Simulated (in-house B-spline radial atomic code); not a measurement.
Inner levels of copernicium as electrons are removed. A shift is the extra binding of the orbital against the neutral atom ([Rn] 5f14 6d10 7s2). The density at the nucleus is averaged over the nuclear charge. Computed with an all-electron radial atomic-structure program (B-spline basis): Dirac-Hartree-Fock, average of the configuration, finite nuclei.

For ions that NIST doesn't list, the configuration is carried over from the isoelectronic series.

| ion | configuration | shift of 2p1/2 (eV) | shift of 3d3/2 (eV) | shift of 2s1/2 (eV) | radius of 2p1/2 (bohr) | radius of 3d3/2 (bohr) | radius of 2s1/2 (bohr) | Σ<r²> (bohr²) | change of density at nucleus (bohr⁻³) |
| --- | --- | --- | --- | --- | --- | --- | --- | --- | --- |
| Cn65+ | [Kr] 4d10 4f1 | 3725.97 | 3639.39 | 3722.74 | 0.031265 | 0.10302 | 0.040258 | 1.4815 | -78335.6 |
| Cn66+ | [Kr] 4d10 | 3852.18 | 3763.66 | 3849.54 | 0.031266 | 0.10293 | 0.040259 | 1.416 | -74324.5 |
| Cn67+ | [Kr] 4d9 | 3986.3 | 3883.79 | 3982.77 | 0.031263 | 0.10293 | 0.040255 | 1.3412 | -68859.6 |
| Cn68+ | [Kr] 4d8 | ? | ? | ? | ? | ? | ? | ? | ? |
| Cn69+ | [Kr] 4d7 | 4258.17 | 4126.86 | 4252.77 | 0.031256 | 0.10271 | 0.040247 | 1.1951 | -57693.7 |
| Cn70+ | [Kr] 4d6 | 4395.92 | 4249.79 | 4389.55 | 0.031253 | 0.1026 | 0.040243 | 1.1238 | -51992.4 |
| Cn71+ | [Kr] 4d5 | 4534.88 | 4373.64 | 4527.51 | 0.03125 | 0.10249 | 0.040239 | 1.0538 | -46212.6 |
| Cn72+ | [Kr] 4d4 | ? | ? | ? | ? | ? | ? | ? | ? |
| Cn73+ | [Kr] 4d3 | 4816.43 | 4624.14 | 4806.97 | 0.031242 | 0.10226 | 0.04023 | 0.91698 | -34411.7 |
| Cn74+ | [Kr] 4d2 | 4959.01 | 4750.78 | 4948.48 | 0.031239 | 0.10215 | 0.040226 | 0.85024 | -28392.7 |
| Cn75+ | [Kr] 4d1 | 5102.81 | 4878.35 | 5091.16 | 0.031235 | 0.10203 | 0.040221 | 0.78457 | -22292.9 |
| Cn76+ | [Ar] 3d10 4s2 4p6 | ? | ? | ? | ? | ? | ? | ? | ? |
| Cn77+ | [Ar] 3d10 4s2 4p5 | 5398.96 | 5136.82 | 5383.17 | 0.031226 | 0.10179 | 0.040209 | 0.65747 | -23690.5 |
| Cn78+ | [Ar] 3d10 4s2 4p4 | 5551.14 | 5267.54 | 5532.31 | 0.03122 | 0.10166 | 0.040201 | 0.59578 | -31409.8 |

Task: Fill in the row of Cn68+.

Result: shift of 2p1/2 (eV): 4121.63; shift of 3d3/2 (eV): 4004.86; shift of 2s1/2 (eV): 4117.18; radius of 2p1/2 (bohr): 0.03126; radius of 3d3/2 (bohr): 0.10282; radius of 2s1/2 (bohr): 0.040251; Σ<r²> (bohr²): 1.2675; change of density at nucleus (bohr⁻³): -63316.7.

Task: Fill in the row of Cn72+.

Result: shift of 2p1/2 (eV): 4675.05; shift of 3d3/2 (eV): 4498.43; shift of 2s1/2 (eV): 4666.65; radius of 2p1/2 (bohr): 0.031246; radius of 3d3/2 (bohr): 0.10238; radius of 2s1/2 (bohr): 0.040235; Σ<r²> (bohr²): 0.98481; change of density at nucleus (bohr⁻³): -40352.4.

Task: Fill in the row of Cn76+.

Result: shift of 2p1/2 (eV): 5247.82; shift of 3d3/2 (eV): 5006.84; shift of 2s1/2 (eV): 5235.02; radius of 2p1/2 (bohr): 0.031231; radius of 3d3/2 (bohr): 0.10191; radius of 2s1/2 (bohr): 0.040216; Σ<r²> (bohr²): 0.71996; change of density at nucleus (bohr⁻³): -16114.4.

Timing: 15 timed runs behind this took 0.44 to 2.6 s of wall time each (median 0.7 s), on one thread (processor not recorded).
